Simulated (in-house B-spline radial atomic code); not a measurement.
The outermost shell (largest non-relativistic mean radius) with and without relativity; Dirac values are averaged over j. Computed with an all-electron radial atomic-structure program (B-spline basis): non-relativistic Hartree-Fock and Dirac-Hartree-Fock, averages of the configuration (point nuclei without relativity, finite nuclei with it).

For ions that NIST doesn't list, the configuration is carried over from the isoelectronic series.

```json
{"ion": "N+", "configuration": "[He] 2s2 2p2", "outermost shell": "2p", "radius non-relativistic (bohr)": "1.256", "radius Dirac (bohr)": "1.2559", "radius change (%)": "-0.0057334", "level non-relativistic (eV)": "-29.167", "level Dirac (eV)": "-29.161", "spin-orbit splitting (eV)": "0.021861"}
{"ion": "Mn+", "configuration": "[Ar] 3d5 4s1", "outermost shell": "4s", "radius non-relativistic (bohr)": "2.9746", "radius Dirac (bohr)": "2.9465", "radius change (%)": "-0.94776", "level non-relativistic (eV)": "-14.332", "level Dirac (eV)": "-14.482", "spin-orbit splitting (eV)": "-"}
{"ion": "Ni+", "configuration": "[Ar] 3d9", "outermost shell": "3d", "radius non-relativistic (bohr)": "1.0329", "radius Dirac (bohr)": "1.0384", "radius change (%)": "0.53507", "level non-relativistic (eV)": "-20.933", "level Dirac (eV)": "-20.752", "spin-orbit splitting (eV)": "0.28089"}
{"ion": "Nb+", "configuration": "[Kr] 4d4", "outermost shell": "4d", "radius non-relativistic (bohr)": "2.0079", "radius Dirac (bohr)": "2.0354", "radius change (%)": "1.3711", "level non-relativistic (eV)": "-13.749", "level Dirac (eV)": "-13.502", "spin-orbit splitting (eV)": "0.14774"}
{"ion": "Cd+", "configuration": "[Kr] 4d10 5s1", "outermost shell": "?", "radius non-relativistic (bohr)": "?", "radius Dirac (bohr)": "?", "radius change (%)": "?", "level non-relativistic (eV)": "?", "level Dirac (eV)": "?", "spin-orbit splitting (eV)": "?"}
{"ion": "Es+", "configuration": "[Rn] 5f11 7s1", "outermost shell": "?", "radius non-relativistic (bohr)": "?", "radius Dirac (bohr)": "?", "radius change (%)": "?", "level non-relativistic (eV)": "?", "level Dirac (eV)": "?", "spin-orbit splitting (eV)": "?"}
{"ion": "Cn+", "configuration": "[Rn] 5f14 6d10 7s1", "outermost shell": "7s", "radius non-relativistic (bohr)": "3.2944", "radius Dirac (bohr)": "2.3741", "radius change (%)": "-27.937", "level non-relativistic (eV)": "-13.290", "level Dirac (eV)": "-21.268", "spin-orbit splitting (eV)": "-"}
```

Task: Fill in the row of Cd+.

Result: outermost shell: 5s; radius non-relativistic (bohr): 2.8981; radius Dirac (bohr): 2.7773; radius change (%): -4.1713; level non-relativistic (eV): -14.921; level Dirac (eV): -15.69.

Task: Fill in the row of Es+.

Result: outermost shell: 7s; radius non-relativistic (bohr): 4.4328; radius Dirac (bohr): 3.7483; radius change (%): -15.441; level non-relativistic (eV): -9.627; level Dirac (eV): -11.468.

Timing: 14 timed runs behind this took 0.04 to 3.4 s of wall time each (median 0.51 s), on one thread (processor not recorded).
